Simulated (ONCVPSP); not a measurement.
# Pseudopotential generation for No: ONCV, LDA (Perdew-Wang 92), scalar-relativistic.

nobelium (No), optimised norm-conserving Vanderbilt (ONCV), made with ONCVPSP 4.0.1 (LDA (Perdew-Wang 92), scalar-relativistic). Core [Xe] 4f14 5d10 5f14, reference 6s2 6p6 6d0.5 7s1.5. Waves: 6s+7s: rc 1.85 bohr, ncon 4, nbas 7, qcut 6 1/bohr, 2 projectors; 6p: rc 1.80 bohr, ncon 4, nbas 8, qcut 8 1/bohr, 2 projectors, debl 3.3 Ha; 6d: rc 3.95 bohr, ncon 4, nbas 9, qcut 3.4 1/bohr, 2 projectors, debl 3.4 Ha. Local part: polynomial inside 1.30 bohr (lpopt 4, dvloc0 0 Ha). Core correction: Teter function, fcfact 5.5, rcfact 1.5.

Calculated quality:

```json
{"Cutoffs needed": "21 Ha and 25 Ha (the cutoffs (Ha) at which the residual kinetic energy of the hardest occupied pseudo-wave falls to 1 and 0.1 mHa per electron)", "Ghost test": "no bound ghost flagged; GHOST(+) flagged for d at 122.0 eV, s at 133.9 eV, p at 286.0 eV", "Configuration tests": "3 of 4 tests not solved or not reliable", "rms error of d²Exc/dni dnj": "10.61 mHa without and 1.50 mHa with the model core"}
```

Generation and tests took about 5.5 s on one core of a shared server CPU.
